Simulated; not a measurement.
Isolated molecules relaxed with PBE0-D4/def2-TZVP; ΔE leaves out vibrations. CCSD(T)/CBS is the MP2 limit (def2-TZVPP, def2-QZVPP) plus CCSD(T) − MP2 in def2-TZVPP, frozen cores. This one scheme is used for every species. Functionals use def2-TZVPP. def2 core potentials past Kr. For I outer-core shells are correlated without core-valence functions, which leaves a few kJ/mol of doubt a bond. One conformer a species, not always the lowest.

`[SiH3]C(Cl)I` + H₂O → `OC(Cl)I` + SiH₄  (formal hydrolysis of a C–Si bond)

`[SiH3]C(Cl)I`:

Cartesian coordinates in Å:
```
Si 0.947 0.177 -0.242
C -0.874 0.033 0.247
Cl -1.016 -0.259 1.985
I -1.785 -1.523 -0.922
H 1.608 -1.113 0.057
H 1.020 0.489 -1.691
H 1.558 1.275 0.549
H -1.458 0.921 0.017
```

H₂O:

```xyz
3

O     0.145   -0.043    0.359
H    -0.717    0.300    0.114
H     0.572   -0.258   -0.473
```

`OC(Cl)I`:

Z-matrix (Å, degrees):
```
C
Cl 1 1.780
I 1 2.183 2 109.3
O 1 1.350 2 113.0 3 -126.1
H 1 1.085 2 107.7 3 113.5
H 4 0.965 1 109.9 2 60.2
```

SiH₄:

Z-matrix (Å, degrees):
```
Si
H 1 1.485
H 1 1.485 2 109.5
H 1 1.485 2 109.5 3 -120.0
H 1 1.485 2 109.5 3 120.0
```

| level | ΔE (eV) |
| --- | --- |
| PBE | 0.43 |
| r2SCAN0 | 0.53 |
| CCSD/def2-SVP | 0.37 |
| MP2/def2-QZVPP | 0.78 |

Question: What does CCSD(T)/CBS give? (An estimate is asked.)

Answer: Computed: +0.72 eV. The listed levels differ from it by -0.29, -0.19, -0.35, 0.06 eV.

Largest T1 diagnostic among the species: 0.011.

In def2-TZVPP, CCSD(T) changes the Hartree–Fock value by +0.14 eV (the triples alone add −0.00 eV) and MP2 changes it by +0.23 eV. From BLYP to BHLYP (50 % exact exchange), in def2-TZVPP and without D4, ΔE moves by +0.14 eV. At CCSD(T), def2-SVP lies −0.37 eV from the extrapolated value and def2-TZVPP −0.08 eV.

CCSD(T)/CBS has its own doubt, a few kJ/mol and more with outer-core shells, so smaller differences from it don't rank the levels.

Wall-clock times of runs on species here (3 to 8 atoms): PBE0-D4/def2-TZVPP single point (4 runs), 0.2 to 3.7 s each on 2 to 4 threads; CCSD(T)/def2-QZVPP single point (2 runs), 1.4 to 12 s each on 2 threads; MP2/def2-QZVPP single point (2 runs), 16 to 17 s each on 2 to 4 threads; PBE0-D4/def2-TZVP vibrational analysis (4 runs), 0.8 s to 3.9 min each on 2 to 4 threads. The processor was Arm Neoverse V1 (where recorded). Some hosts were shared, so the times are rough. The program was a development build.
